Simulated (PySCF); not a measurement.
**Computed spin Hamiltonian**

Species: C5H8FO2 (doublet state).
Cartesian coordinates in Å at the GFN2-xTB level; atoms count from 1:
```xyz
16
C5H8FO2 angstrom
C      2.827   -0.504   -0.648
C      1.634    0.359   -0.527
O      0.412   -0.292   -0.538
C     -0.677    0.468   -0.191
O     -0.773    0.762    1.208
C     -2.052    0.133    1.321
C     -1.978   -0.340   -0.131
F     -2.982    0.094   -0.946
H      3.659    0.066   -1.055
H      2.604   -1.344   -1.302
H      3.143   -0.910    0.322
H      1.670    1.315   -0.031
H     -0.737    1.394   -0.786
H     -2.066   -0.644    2.087
H     -2.844    0.864    1.501
H     -1.846   -1.411   -0.294
```

The hyperfine couplings belong to this conformer and change with its torsions.

As a line formula: `C[CH]O[C@@H]1OC[C@H]1F` [radical].

Level of theory: UKS B3LYP, pcH-1 on C F H O, non-relativistic, mean-field spin-orbit, GIAO (PySCF). Isolated species at its GFN2-xTB geometry (one conformer only). The geometry wasn't refined by DFT: couplings that depend on bond lengths, twists or pyramidal angles can differ widely from those at the functional's own minimum. Stability of the SCF solution: not tested.

```json
{
 "g1, g2, g3": "2.00215, 2.00325, 2.00385",
 "g_iso": "2.00308",
 "Form of g": "rhombic: the two nearest values differ by 36 % of g3 − g1",
 "⟨S²⟩": "0.7534 (exact 0.7500)",
 "HOMO–LUMO gap, α and β orbitals": "6.03, 6.59 eV",
 "Total energy": "-445.55875 Eh",
 "Basis functions": "280"
}
```

Hyperfine couplings atom by atom, in mT; T1 to T3 are the principal values of the dipolar part (MHz turned into mT with g_iso):

```json
{"atom": "C1", "isotope": "13C", "a_iso": "-0.83", "T1": "-0.07", "T2": "-0.04", "T3": "0.11", "Mulliken spin population": "-0.07"}
{"atom": "C2", "isotope": "13C", "a_iso": "5.30", "T1": "-2.84", "T2": "-2.78", "T3": "5.61", "Mulliken spin population": "0.93"}
{"atom": "O3", "isotope": "17O", "a_iso": "-0.69", "T1": "-1.84", "T2": "0.87", "T3": "0.96", "Mulliken spin population": "0.08"}
{"atom": "C4", "isotope": "13C", "a_iso": "-0.14", "T1": "-0.05", "T2": "-0.02", "T3": "0.07", "Mulliken spin population": "-0.01"}
{"atom": "O5", "isotope": "17O", "a_iso": "-0.03", "T1": "-0.13", "T2": "0.05", "T3": "0.07", "Mulliken spin population": "0.01"}
{"atom": "C6", "isotope": "13C", "a_iso": "0.00", "T1": "-0.01", "T2": "-0.01", "T3": "0.02", "Mulliken spin population": "0.00"}
{"atom": "C7", "isotope": "13C", "a_iso": "-0.06", "T1": "-0.02", "T2": "-0.01", "T3": "0.03", "Mulliken spin population": "0.00"}
{"atom": "F8", "isotope": "19F", "a_iso": "0.00", "T1": "-0.05", "T2": "-0.02", "T3": "0.06", "Mulliken spin population": "0.00"}
{"atom": "H9", "isotope": "1H", "a_iso": "1.23", "T1": "-0.19", "T2": "-0.17", "T3": "0.36", "Mulliken spin population": "0.01"}
{"atom": "H10", "isotope": "1H", "a_iso": "0.96", "T1": "-0.18", "T2": "-0.16", "T3": "0.34", "Mulliken spin population": "0.01"}
{"atom": "H11", "isotope": "1H", "a_iso": "4.93", "T1": "-0.17", "T2": "-0.10", "T3": "0.27", "Mulliken spin population": "0.06"}
{"atom": "H12", "isotope": "1H", "a_iso": "-1.41", "T1": "-1.29", "T2": "-0.05", "T3": "1.34", "Mulliken spin population": "-0.03"}
{"atom": "H13", "isotope": "1H", "a_iso": "0.26", "T1": "-0.15", "T2": "-0.12", "T3": "0.28", "Mulliken spin population": "0.02"}
{"atom": "H14", "isotope": "1H", "a_iso": "0.00", "T1": "-0.03", "T2": "-0.03", "T3": "0.06", "Mulliken spin population": "0.00"}
{"atom": "H15", "isotope": "1H", "a_iso": "-0.01", "T1": "-0.03", "T2": "-0.02", "T3": "0.05", "Mulliken spin population": "0.00"}
{"atom": "H16", "isotope": "1H", "a_iso": "0.01", "T1": "-0.06", "T2": "-0.05", "T3": "0.11", "Mulliken spin population": "0.00"}
```

The Mulliken spin populations are largest on C2 (+0.93), O3 (+0.08), C1 (-0.07) and H11 (+0.06). C2 is the only atom above +0.15. The angles at C2 add up to 354.6°, so it is nearly planar; its axial dipolar tensor and the negative coupling of its proton fit spin in a p orbital normal to that plane.

Axes: g2 points within 7° of the C2–O3 bond.

Under fast tumbling the dipolar parts average out, and these isotropic splittings remain: 3 × 1H (H9/H10/H11, I = 1/2, 4 lines) with 2.37 mT, 1 × 1H (H12, I = 1/2, 2 lines) with 1.41 mT and 1 × 1H (H13, I = 1/2, 2 lines) with 0.26 mT.

Nuclei that the bonding pattern makes equivalent are averaged, as if the motion that swaps them (rotation, inversion, ring flip) were fast. The three 1H nuclei of mean +66.6 MHz run from 26.9 to 138.2 MHz in the frozen geometry.

The 17O coupling of O3 (-19.3 MHz) shows only in satellite lines or after enrichment, since that isotope makes up about 0.038 % of natural oxygen.

The 13C coupling of C2 (148.6 MHz) shows only in satellite lines or after enrichment, since that isotope makes up about 1.07 % of natural carbon.

Time and hardware: the PySCF run behind this (16 atoms in its input) took 78 s of wall time on one thread of Arm Neoverse V1, with a peak memory of 1 GiB. The host was shared with other jobs, which can slow a run.
